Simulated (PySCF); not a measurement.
**At (astatine, neutral) across methods**

[Xe] 4f14 5d10 6s2 6p5, 2P determinant. Computed with PySCF 2.14 in aug-cc-pwCVTZ-DK3 with one added diffuse shell each of s, d, f type (12s10p9d6f1g, 138 functions), with scalar relativity by spin-free X2C-1e.

```tsv
method	E (hartree)	mean ε 6s β (eV)	mean ε 6p α (eV)	mean ε 6p β (eV)	Σ⟨r²⟩ (bohr²)	⟨S²⟩
PBE	-22871.31	-18.866	-6.980	-6.358	76.39	0.753
LDA	-22857.63	-19.216	-7.119	-6.539	76.20	0.751
PBE0	-22870.95	-20.526	-8.129	-7.435	76.00	0.754
UHF	-22864.66070	-24.414	-10.776	-9.790	76.51	0.760
r2SCAN	-22871.14	-19.266	-7.340	-6.605	75.96	0.756
```

Spin-orbit coupling, absent here, splits the open shell strongly.

Timing: 5 timed runs behind this needed 2 to 8.2 s of wall time each (median 5.5 s), on one thread of Intel Xeon 6975P-C. The hosts were shared with other jobs. Work shared with other runs, such as the integrals, isn't counted.
